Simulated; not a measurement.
Rh3+, 42 electrons, occupied as [Ar] 3d10 4s2 4p5.75 4d6.25 (fractional occupations, a model configuration).

Method: Dirac Kohn-Sham, PBEsol, spin-unpolarised, spherical densities, finite nucleus; open shells fill j = l - 1/2 first; Fermi nuclear charge, rms radius 4.4945 fm; computed with a radial shooting solver on a logarithmic mesh with Libxc functionals.

Energy parts (eV):
total: -130069.818
kinetic: 135593.610
electron-nucleus: -313435.353
Hartree: 51451.563
exchange-correlation: -3679.638

Orbitals (lengths in bohr, moments of r in powers of bohr; <r^-3> diverges for s and p1/2; r(max) is where P^2 peaks):
| orbital | occ. | eigenvalue (eV) | r(max) | <r^-3> | <r> | <r^2> |
|---|---|---|---|---|---|---|
| 1s1/2 | 2 | -23049.62 | 0.02118 | - | 0.03264 | 0.001439 |
| 2s1/2 | 2 | -3373.188 | 0.1200 | - | 0.1416 | 0.02370 |
| 2p1/2 | 2 | -3126.536 | 0.09295 | - | 0.1203 | 0.01778 |
| 2p3/2 | 4 | -2982.046 | 0.09703 | 3019 | 0.1252 | 0.01912 |
| 3s1/2 | 2 | -633.1867 | 0.3518 | - | 0.3907 | 0.1748 |
| 3p1/2 | 2 | -536.6400 | 0.3383 | - | 0.3832 | 0.1709 |
| 3p3/2 | 4 | -511.7698 | 0.3480 | 527.6 | 0.3939 | 0.1804 |
| 3d3/2 | 4 | -340.6661 | 0.2896 | 79.65 | 0.3683 | 0.1623 |
| 3d5/2 | 6 | -335.7581 | 0.2924 | 75.37 | 0.3718 | 0.1652 |
| 4s1/2 | 2 | -118.6789 | 0.8790 | - | 0.9721 | 1.070 |
| 4p1/2 | 2 | -89.0200 | 0.9231 | - | 1.044 | 1.245 |
| 4p3/2 | 3.75 | -84.9781 | 0.9474 | 85.86 | 1.073 | 1.314 |
| 4d3/2 | 4 | -39.9809 | 1.104 | 8.249 | 1.357 | 2.169 |
| 4d5/2 | 2.25 | -39.4851 | 1.113 | 7.755 | 1.370 | 2.210 |
| 5s1/2 | 0 | -29.6126 | 2.211 | - | 2.447 | 6.708 |
| 5p1/2 | 0 | -22.8565 | 2.527 | - | 2.811 | 8.864 |
| 5p3/2 | 0 | -22.3065 | 2.590 | 11.78 | 2.872 | 9.252 |

The highest occupied level is 4d5/2 at -39.485 eV. The density falls to 0.001 e/bohr^3 at r = 3.18 bohr. Summed over all electrons, <r^2> = 26.42 bohr^2, which gives a Langevin (diamagnetic) susceptibility term of -20.9 x 10^-6 cm^3/mol.

The calculation behind this took 0.12 s on one thread (processor not recorded).
